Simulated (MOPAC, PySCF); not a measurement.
C$_{4}$H$_{6}$N$_{2}$, SMILES `Nc1ccc[nH]1`, neutral singlet in the gas phase. 

Cartesian coordinates (Å):
SMILES: Nc1ccc[nH]1
```xyz
12

N     -2.0113    -0.3653    -0.1137
C     -0.6397    -0.0629    -0.0553
C      0.0971     1.0646    -0.3296
C      1.4607     0.7406    -0.1156
C      1.5138    -0.5681     0.2880
N      0.2349    -1.0422     0.3153
H     -2.5065    -0.0799     0.7220
H     -2.4529     0.0751    -0.9081
H     -0.3055     2.0172    -0.6381
H      2.3085     1.3964    -0.2370
H      2.3511    -1.1914     0.5561
H     -0.0502    -1.9839     0.5160
```
Charge 0, spin multiplicity 1.

All levels are single points at this geometry (PBE0-D4/def2-TZVP); Pople sets use spherical d functions. Orbital energies aren't observables, and empty levels follow the basis.

| level | HOMO (eV) | LUMO (eV) | gap (eV) | dipole (D) | vertical IE, Delta-SCF (eV) |
|---|---|---|---|---|---|
| B3LYP-D3(BJ)/def2-TZVP in PySCF | -5.54 | 0.74 | 6.28 | 1.34 | 7.78 |
| PBE0-D4/def2-TZVP in PySCF | -5.73 | 1.12 | 6.85 | 1.38 | 7.78 |
| B3LYP/6-311+G** in PySCF | -5.61 | -0.14 | 5.46 | 1.25 | – |
| B3LYP/6-31G* in PySCF | -5.14 | 1.59 | 6.73 | 1.34 | 7.50 |
| BP86/6-31G* in PySCF | -4.38 | 0.72 | 5.10 | 1.40 | – |
| M06-2X/6-31G* in PySCF | -6.56 | 2.74 | 9.30 | 1.33 | – |
| PBE/6-31G* in PySCF | -4.29 | 0.81 | 5.10 | 1.40 | 7.43 |
| SVWN5/6-31G* in PySCF | -4.42 | 0.66 | 5.08 | 1.44 | 7.63 |
| HF/6-31G* in PySCF | -7.56 | 5.70 | 13.26 | 1.24 | 6.40 |
| HF/STO-3G in PySCF | -6.09 | 8.89 | 14.99 | 1.11 | – |
| AM1 in MOPAC | -8.61 | 1.41 | 10.02 | 1.06 | – |
| PM6 in MOPAC | -8.76 | 1.25 | 10.01 | 1.31 | – |
| PM7 in MOPAC | -8.87 | 1.10 | 9.97 | 1.34 | – |
